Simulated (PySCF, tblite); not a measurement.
Isomers of C3H12N2Si. Level: GFN2-xTB in tblite, geometry and Hessian alike; calculated harmonic values, unscaled, isolated species. The method is semi-empirical: single wavenumbers can be off by several per cent or more. Modes of hydrogen on silicon can be 10 to 20 % off. One conformer each.

Electronic energies: PBE0/pcSseg-1 single points on the GFN2-xTB geometries (PySCF, gas phase).

```json
{"SMILES": "CCNN(C)[SiH3]", "electronic energy, lowest = 0 (kcal/mol)": "39.0"}
{"SMILES": "CNN[SiH](C)C", "electronic energy, lowest = 0 (kcal/mol)": "14.4"}
{"SMILES": "CCN([SiH3])NC", "electronic energy, lowest = 0 (kcal/mol)": "37.5"}
{"SMILES": "CCCNN[SiH3]", "electronic energy, lowest = 0 (kcal/mol)": "33.3"}
{"SMILES": "CN[SiH2]N(C)C", "electronic energy, lowest = 0 (kcal/mol)": "0.0"}
{"SMILES": "CN(N)[SiH](C)C", "electronic energy, lowest = 0 (kcal/mol)": "12.6"}
{"SMILES": "CCN(C)N[SiH3]", "electronic energy, lowest = 0 (kcal/mol)": "35.6"}
```

Task: How do GFN2-xTB zero-point energies change the relative energies?

Result: 
```tsv
SMILES	ZPE (kcal/mol)	of it from modes above 1550 cm⁻¹	electronic (kcal/mol)	with ZPE, lowest = 0 (kcal/mol)	lowest mode (cm⁻¹)	rings
CN[SiH2]N(C)C	94.5	49.2	0.0	0.0	69	0
CN(N)[SiH](C)C	94.7	53.5	12.6	12.7	51	0
CNN[SiH](C)C	94.9	51.5	14.4	14.9	54	0
CCCNN[SiH3]	93.6	49.0	33.3	32.4	44	0
CCN(C)N[SiH3]	92.7	48.5	35.6	33.8	47	0
CCN([SiH3])NC	93.2	48.5	37.5	36.2	52	0
CCNN(C)[SiH3]	93.2	48.6	39.0	37.7	62	0
```

The zero-point energies span 2.2 kcal/mol, from `CCN(C)N[SiH3]` to `CNN[SiH](C)C`. The order is unchanged.

Task: And how do the electronic energies of GFN2-xTB itself compare?

Result: `CN[SiH2]N(C)C` 0.0; `CN(N)[SiH](C)C` 42.6; `CNN[SiH](C)C` 40.5; `CCCNN[SiH3]` 28.8; `CCN(C)N[SiH3]` 24.6; `CCN([SiH3])NC` 26.4; `CCNN(C)[SiH3]` 27.6 kcal/mol, lowest = 0. Against the energies above, taken from the same isomer `CN[SiH2]N(C)C`, the largest difference is 30.0 kcal/mol.

Task: What do entropy and thermal enthalpy add at 298.15 K and 1 bar (rigid rotor, harmonic oscillator, one conformer each)?

Result: 
```tsv
SMILES	point group	symmetry number	S (cal/(mol K))	H − H(0) (kcal/mol)	ZPE + H − H(0) − TS (kcal/mol)
CN[SiH2]N(C)C	C1	1	93.8	6.61	73.2
CN(N)[SiH](C)C	C1	1	97.2	7.03	72.7
CNN[SiH](C)C	C1	1	97.3	6.96	72.9
CCCNN[SiH3]	C1	1	93.4	6.38	72.2
CCN(C)N[SiH3]	C1	1	93.2	6.51	71.4
CCN([SiH3])NC	C1	1	92.8	6.43	72.0
CCNN(C)[SiH3]	C1	1	93.8	6.51	71.7
```

Wall-clock times with 18 atoms in the input, where recorded: PBE0/pcSseg-1 NMR shielding in PySCF (7 runs), 21 to 84 s each. They ran on one thread of Arm Neoverse N1 (where recorded). The times give a sense of scale. Some hosts were shared with other jobs, which can slow a run.
